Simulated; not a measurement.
A further run on BC₇ (the lowest doublet isomer of a short search).

```yaml
crystal:
  periodic: [false, false, false]
  atoms:
    - {symbol: B, position_ang: [1.033361, 0.382571, -0.993030]}
    - {symbol: C, position_ang: [-1.245827, 0.870633, 1.282661]}
    - {symbol: C, position_ang: [1.272205, -1.022553, -1.318569]}
    - {symbol: C, position_ang: [-0.337919, 1.408609, 0.423351]}
    - {symbol: C, position_ang: [-0.602271, -1.532707, 0.494652]}
    - {symbol: C, position_ang: [-1.052542, -0.414250, 1.009741]}
    - {symbol: C, position_ang: [0.358158, -1.345941, -0.439108]}
    - {symbol: C, position_ang: [0.574834, 1.653627, -0.459708]}
basis:
  gaussian: {orbitals: "6-31G*"}
magnetization: {spin_polarized: true, initial_magnetization: 1}
hamiltonian: {xc: {name: r2SCAN0}, dispersion: d3bj, pseudopotentials: {relativity: none}}
scf: {omitted_lower_state_checks: [starts]}
output: {forces: true}
```

```sh
$ dft run in.yaml --threads 4 --pin off --events-out ev --progress --plain --max-ram 4787MiB
```

Shortened log:

```
Warning: the engine holds no damping parameters fitted to this dispersion correction and functional, so the run takes those fitted to r2scan0 beside the three-body term, which d3bj leaves out (hamiltonian.dispersion, under Limitations)
Functional definition: r2SCAN0
1149 factors; integrals over basis functions are off by at most 8.0e-4 eV
mean field evaluation 1: about -7914.9170 eV, gradient 2.7e1 eV
mean field evaluation 2: about -7915.4907 eV, gradient 2.4e1 eV
mean field evaluation 4: about -7918.4634 eV, gradient 3.0e0 eV
mean field evaluation 8: about -7918.8685 eV, gradient 9.0e-1 eV
mean field evaluation 16: about -7918.8768 eV, gradient 8.2e-3 eV
mean field -7918.87684428 eV, -291.0133564196 hartree, gradient 6.2e-5 eV, S^2 0.829982; 0 other end points of the search recorded, 0 dependent functions left out
reference -7918.87684959 eV, -291.0133566150 hartree; 24, 23 occupied and 96, 97 virtual orbitals, 1149 factors
Total energy: -7918.96547952 eV, -291.0166137046 hartree
Atom 0 at     1.033361     0.382571    -0.993030 Å, force    -0.348631    -0.051689     0.340386 eV/Å
Atom 1 at    -1.245827     0.870633     1.282661 Å, force     0.349224    -0.543302    -0.378738 eV/Å
Atom 2 at     1.272205    -1.022553    -1.318569 Å, force    -0.933777     0.043695     0.922669 eV/Å
Atom 3 at    -0.337919     1.408609     0.423351 Å, force     0.714346    -0.432321    -0.731957 eV/Å
Atom 4 at    -0.602271    -1.532707     0.494652 Å, force     0.004566     0.746746     0.043292 eV/Å
Atom 5 at    -1.052542    -0.414250     1.009741 Å, force     0.630682     0.180440    -0.608604 eV/Å
Atom 6 at     0.358158    -1.345941    -0.439108 Å, force     0.358065     0.540175    -0.318710 eV/Å
Atom 7 at     0.574834     1.653627    -0.459708 Å, force    -0.774475    -0.483744     0.731661 eV/Å
Dipole moment:     0.027116    -0.005640    -0.027076 e Å
Checks for a lower state left out: starts
```

It took 6 s on 4 threads of Arm Neoverse V2 on a shared host.

The 6-31G sets use Cartesian d functions. The charge 0 doublet is spin-contaminated (final ⟨S²⟩ up to 0.83, 0.75 for a pure state).
